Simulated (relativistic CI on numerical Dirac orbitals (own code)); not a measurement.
Method of calculation: Dirac equation for one electron, model QED (radiative potential, 1s self-energy scaled to tabulated hydrogen-like ionisation energies) (own radial code, finite nucleus).

Configuration list: 1s, 2s, 2p, 3s, 3p, 3d, 4s, 4p, 4d, 4f, 5s, 5p, 5d, 5f, 5g, 6s, 6p, 6d. Levels of other configurations are missing.

Outline of the computed level scheme of Md CI. Lowest level of each configuration: 1s ²S1/2 at 0 eV; 2p ²P°1/2 at 121563 eV; 2s ²S1/2 at 121706 eV; 3p ²P°1/2 at 146430 eV; 3s ²S1/2 at 146472 eV; 3d ²D3/2 at 148590 eV; 4p ²P°1/2 at 154797 eV; 4s ²S1/2 at 154815 eV; 4d ²D3/2 at 155694 eV.

Some strong electric-dipole decays among the lowest 14 levels: 2p ²P°1/2 → 1s ²S1/2 (6.9e+16 s⁻¹); 2p ²P°3/2 → 1s ²S1/2 (5.5e+16 s⁻¹); 3p ²P°3/2 → 1s ²S1/2 (1.6e+16 s⁻¹); 3p ²P°1/2 → 1s ²S1/2 (1.4e+16 s⁻¹); 3d ²D3/2 → 2p ²P°1/2 (7.0e+15 s⁻¹); 4p ²P°3/2 → 1s ²S1/2 (6.6e+15 s⁻¹); 3d ²D5/2 → 2p ²P°3/2 (6.6e+15 s⁻¹); 4p ²P°1/2 → 1s ²S1/2 (5.3e+15 s⁻¹).

Run time: a run of the calculation behind this took 0.93 s on one thread (processor not recorded).
